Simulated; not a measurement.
Input (B3LYP-D3(BJ)/def2-TZVP):

Input:
```yaml
crystal:
  periodic: [false, false, false]
  atoms:
    - {symbol: C, position_ang: [-1.30971627, 0.13579357, 0.12889274]}
    - {symbol: C, position_ang: [-0.37802126, -1.08527897, 0.16613182]}
    - {symbol: C, position_ang: [0.85007030, -0.16107693, 0.16623583]}
    - {symbol: C, position_ang: [-0.12474552, 1.04928630, -0.17814865]}
    - {symbol: N, position_ang: [1.81840399, -0.43875912, -0.76767408]}
    - {symbol: H, position_ang: [-1.76387246, 0.34762885, 1.09496925]}
    - {symbol: H, position_ang: [-2.08483377, 0.11017375, -0.63364616]}
    - {symbol: H, position_ang: [-0.41009864, -1.68129448, -0.74170117]}
    - {symbol: H, position_ang: [-0.47631760, -1.73253048, 1.03415092]}
    - {symbol: H, position_ang: [1.24126136, 0.02422246, 1.18166795]}
    - {symbol: H, position_ang: [0.00349425, 1.93124927, 0.44361936]}
    - {symbol: H, position_ang: [-0.04295608, 1.31547948, -1.22840872]}
    - {symbol: H, position_ang: [2.59713427, 0.21472926, -0.71120167]}
basis:
  gaussian:
    orbitals: def2-TZVP
hamiltonian:
  xc: b3lyp
  dispersion: d3bj
magnetization: {spin_polarized: true, initial_magnetization: 1}
relax: {f_tol: 0.002, max_steps: 150}
```

Output:

```
Functional definition: B3LYP
integrals: 0.11 GiB planned
1227 factors; their error is unknown
mean field: 1.37 GiB planned
mean field evaluation 1: about -5756.4080 eV, gradient 5.0e1 eV
mean field evaluation 2: about -5744.0673 eV, gradient 7.1e1 eV
mean field evaluation 4: about -5768.2197 eV, gradient 3.6e0 eV
mean field evaluation 8: about -5768.2688 eV, gradient 1.3e-1 eV
mean field evaluation 16: about -5768.2309 eV, gradient 9.0e-3 eV
mean field -5768.23085362 eV, -211.9785740234 hartree, gradient 3.9e-5 eV, S^2 0.754766; 0 other end points of the search recorded, 0 dependent functions left out
the calculation of the forces begins
reference -5768.23112618 eV, -211.9785840395 hartree; 20, 19 occupied and 183, 184 virtual orbitals, 1227 factors
relax step   1: F+E_penalty+E_count = -5768.67153520 eV  Δ(F+E_penalty+E_count) = +0.000e0 eV  max|allowed force component| = 9.877e-1 eV/Å  Δτ_max = 0.0000 Å  (34 SCF iters, accepted)
these checks for a lower state are left out or cut short: starts, cluster_reference, orbital_swaps, neighbouring_geometries, increment
integrals: 0.11 GiB planned
1227 factors; their error is unknown
mean field: 1.37 GiB planned
mean field -5768.27188779 eV, -211.9800820012 hartree, gradient 9.6e-6 eV, S^2 0.754655; 0 other end points of the search recorded, 0 dependent functions left out
the calculation of the forces begins
reference -5768.27216033 eV, -211.9800920170 hartree; 20, 19 occupied and 183, 184 virtual orbitals, 1227 factors
relax step   2: F+E_penalty+E_count = -5768.71071125 eV  Δ(F+E_penalty+E_count) = -3.918e-2 eV  max|allowed force component| = 5.338e-1 eV/Å  Δτ_max = 0.0463 Å  (38 SCF iters, accepted)
these checks for a lower state are left out or cut short: starts, cluster_reference, orbital_swaps, neighbouring_geometries, increment
integrals: 0.11 GiB planned
1227 factors; their error is unknown
mean field: 1.37 GiB planned
mean field evaluation 32: about -5768.2917 eV, gradient 7.7e-4 eV
mean field -5768.29171053 eV, -211.9808104736 hartree, gradient 2.5e-5 eV, S^2 0.754464; 0 other end points of the search recorded, 0 dependent functions left out
the calculation of the forces begins
reference -5768.29198254 eV, -211.9808204695 hartree; 20, 19 occupied and 183, 184 virtual orbitals, 1227 factors
relax step   3: F+E_penalty+E_count = -5768.72956896 eV  Δ(F+E_penalty+E_count) = -1.886e-2 eV  max|allowed force component| = 1.694e-1 eV/Å  Δτ_max = 0.0612 Å  (41 SCF iters, accepted)
these checks for a lower state are left out or cut short: starts, cluster_reference, orbital_swaps, neighbouring_geometries, increment
integrals: 0.11 GiB planned
1227 factors; their error is unknown
mean field: 1.37 GiB planned
mean field -5768.26892159 eV, -211.9799729955 hartree, gradient 1.9e-5 eV, S^2 0.754140; 0 other end points of the search recorded, 0 dependent functions left out
the calculation of the forces begins
reference -5768.26919184 eV, -211.9799829267 hartree; 20, 19 occupied and 183, 184 virtual orbitals, 1227 factors
relax step   4: F+E_penalty+E_count = -5768.70935072 eV  Δ(F+E_penalty+E_count) = +2.022e-2 eV  max|allowed force component| = 4.449e-1 eV/Å  Δτ_max = 0.1276 Å  (38 SCF iters, rejected (line search))
these checks for a lower state are left out or cut short: starts, cluster_reference, orbital_swaps, neighbouring_geometries, increment
integrals: 0.11 GiB planned
1227 factors; their error is unknown
mean field: 1.37 GiB planned
mean field -5768.29816735 eV, -211.9810477573 hartree, gradient 2.6e-5 eV, S^2 0.754287; 0 other end points of the search recorded, 0 dependent functions left out
the calculation of the forces begins
reference -5768.29843846 eV, -211.9810577202 hartree; 20, 19 occupied and 183, 184 virtual orbitals, 1227 factors
relax step   5: F+E_penalty+E_count = -5768.73717442 eV  Δ(F+E_penalty+E_count) = -7.605e-3 eV  max|allowed force component| = 6.301e-2 eV/Å  Δτ_max = 0.0616 Å  (40 SCF iters, accepted)
these checks for a lower state are left out or cut short: starts, cluster_reference, orbital_swaps, neighbouring_geometries, increment
integrals: 0.11 GiB planned
1227 factors; their error is unknown
mean field: 1.37 GiB planned
mean field evaluation 64: about -5768.2998 eV, gradient 2.3e-5 eV
mean field -5768.29976524 eV, -211.9811064786 hartree, gradient 2.3e-5 eV, S^2 0.754228; 0 other end points of the search recorded, 0 dependent functions left out
the calculation of the forces begins
reference -5768.30003600 eV, -211.9811164287 hartree; 20, 19 occupied and 183, 184 virtual orbitals, 1227 factors
relax step   6: F+E_penalty+E_count = -5768.73914000 eV  Δ(F+E_penalty+E_count) = -1.966e-3 eV  max|allowed force component| = 5.349e-2 eV/Å  Δτ_max = 0.0426 Å  (39 SCF iters, accepted)
these checks for a lower state are left out or cut short: starts, cluster_reference, orbital_swaps, neighbouring_geometries, increment
integrals: 0.11 GiB planned
1227 factors; their error is unknown
mean field: 1.36 GiB planned
mean field -5768.30008382 eV, -211.9811181861 hartree, gradient 9.2e-6 eV, S^2 0.754228; 0 other end points of the search recorded, 0 dependent functions left out
the calculation of the forces begins
reference -5768.30035462 eV, -211.9811281379 hartree; 20, 19 occupied and 183, 184 virtual orbitals, 1227 factors
relax step   7: F+E_penalty+E_count = -5768.73955467 eV  Δ(F+E_penalty+E_count) = -4.147e-4 eV  max|allowed force component| = 8.504e-2 eV/Å  Δτ_max = 0.0264 Å  (40 SCF iters, accepted)
these checks for a lower state are left out or cut short: starts, cluster_reference, orbital_swaps, neighbouring_geometries, increment
integrals: 0.11 GiB planned
1227 factors; their error is unknown
mean field: 1.37 GiB planned
mean field -5768.30032933 eV, -211.9811272087 hartree, gradient 1.9e-5 eV, S^2 0.754259; 0 other end points of the search recorded, 0 dependent functions left out
the calculation of the forces begins
reference -5768.30060006 eV, -211.9811371578 hartree; 20, 19 occupied and 183, 184 virtual orbitals, 1227 factors
relax step   8: F+E_penalty+E_count = -5768.73977243 eV  Δ(F+E_penalty+E_count) = -2.178e-4 eV  max|allowed force component| = 2.672e-2 eV/Å  Δτ_max = 0.0063 Å  (39 SCF iters, accepted)
these checks for a lower state are left out or cut short: starts, cluster_reference, orbital_swaps, neighbouring_geometries, increment
integrals: 0.11 GiB planned
1227 factors; their error is unknown
mean field: 1.37 GiB planned
mean field -5768.30046141 eV, -211.9811320622 hartree, gradient 2.3e-5 eV, S^2 0.754257; 0 other end points of the search recorded, 0 dependent functions left out
the calculation of the forces begins
reference -5768.30073226 eV, -211.9811420160 hartree; 20, 19 occupied and 183, 184 virtual orbitals, 1227 factors
relax step   9: F+E_penalty+E_count = -5768.73984584 eV  Δ(F+E_penalty+E_count) = -7.341e-5 eV  max|allowed force component| = 6.476e-3 eV/Å  Δτ_max = 0.0057 Å  (37 SCF iters, accepted)
these checks for a lower state are left out or cut short: starts, cluster_reference, orbital_swaps, neighbouring_geometries, increment
integrals: 0.11 GiB planned
1227 factors; their error is unknown
mean field: 1.37 GiB planned
mean field -5768.30047158 eV, -211.9811324362 hartree, gradient 2.2e-5 eV, S^2 0.754259; 0 other end points of the search recorded, 0 dependent functions left out
the calculation of the forces begins
reference -5768.30074245 eV, -211.9811423905 hartree; 20, 19 occupied and 183, 184 virtual orbitals, 1227 factors
relax step  10: F+E_penalty+E_count = -5768.73985374 eV  Δ(F+E_penalty+E_count) = -7.899e-6 eV  max|allowed force component| = 5.276e-3 eV/Å  Δτ_max = 0.0020 Å  (38 SCF iters, accepted)
these checks for a lower state are left out or cut short: starts, cluster_reference, orbital_swaps, neighbouring_geometries, increment
integrals: 0.11 GiB planned
1227 factors; their error is unknown
mean field: 1.37 GiB planned
mean field evaluation 96: about -5768.3005 eV, gradient 5.7e-4 eV
mean field -5768.30046569 eV, -211.9811322195 hartree, gradient 2.6e-5 eV, S^2 0.754262; 0 other end points of the search recorded, 0 dependent functions left out
the calculation of the forces begins
reference -5768.30073656 eV, -211.9811421740 hartree; 20, 19 occupied and 183, 184 virtual orbitals, 1227 factors
relax step  11: F+E_penalty+E_count = -5768.73985767 eV  Δ(F+E_penalty+E_count) = -3.928e-6 eV  max|allowed force component| = 3.510e-3 eV/Å  Δτ_max = 0.0013 Å  (39 SCF iters, accepted)
these checks for a lower state are left out or cut short: starts, cluster_reference, orbital_swaps, neighbouring_geometries, increment
integrals: 0.11 GiB planned
1227 factors; their error is unknown
mean field: 1.37 GiB planned
mean field -5768.30046104 eV, -211.9811320487 hartree, gradient 2.6e-5 eV, S^2 0.754264; 0 other end points of the search recorded, 0 dependent functions left out
the calculation of the forces begins
reference -5768.30073192 eV, -211.9811420035 hartree; 20, 19 occupied and 183, 184 virtual orbitals, 1227 factors
relax step  12: F+E_penalty+E_count = -5768.73985904 eV  Δ(F+E_penalty+E_count) = -1.369e-6 eV  max|allowed force component| = 7.779e-4 eV/Å  Δτ_max = 0.0014 Å  (38 SCF iters, accepted)
integrals: 0.11 GiB planned
1227 factors; their error is unknown
mean field: 1.37 GiB planned
mean field evaluation 128: about -5768.3005 eV, gradient 1.4e-3 eV
mean field -5768.30046104 eV, -211.9811320487 hartree, gradient 8.5e-6 eV, S^2 0.754264; 1 other end points of the search recorded, 0 dependent functions left out
the calculation of the forces begins
reference -5768.30073192 eV, -211.9811420035 hartree; 20, 19 occupied and 183, 184 virtual orbitals, 1227 factors
Total energy: -5768.74012992 eV, -211.9972895821 hartree
Atom 0 at    -1.312044     0.145846     0.186913 Å, force     0.000327    -0.000120    -0.000777 eV/Å
Atom 1 at    -0.393301    -1.098076     0.123801 Å, force    -0.000250     0.000042     0.000345 eV/Å
Atom 2 at     0.831664    -0.161933     0.175598 Å, force    -0.000485     0.000325     0.000528 eV/Å
Atom 3 at    -0.115690     1.026580    -0.244074 Å, force    -0.000090     0.000234    -0.000495 eV/Å
Atom 4 at     1.927816    -0.446022    -0.675979 Å, force     0.000120    -0.000586    -0.000573 eV/Å
Atom 5 at    -1.628256     0.369014     1.206206 Å, force     0.000139    -0.000022     0.000444 eV/Å
Atom 6 at    -2.187151     0.154762    -0.460695 Å, force    -0.000337     0.000134    -0.000012 eV/Å
Atom 7 at    -0.438587    -1.592494    -0.846952 Å, force     0.000164     0.000081     0.000001 eV/Å
Atom 8 at    -0.490698    -1.844273     0.911446 Å, force    -0.000103    -0.000250     0.000045 eV/Å
Atom 9 at     1.161217     0.010033     1.210796 Å, force     0.000316    -0.000069     0.000020 eV/Å
Atom 10 at     0.039179     1.981941     0.255129 Å, force    -0.000038    -0.000110     0.000218 eV/Å
Atom 11 at    -0.083051     1.170273    -1.323940 Å, force    -0.000015    -0.000104     0.000013 eV/Å
Atom 12 at     2.608705     0.313973    -0.563362 Å, force     0.000252     0.000446     0.000245 eV/Å
Dipole moment:    -0.127185     0.304822     0.240576 e Å
```

It need not be the lowest isomer of its formula.
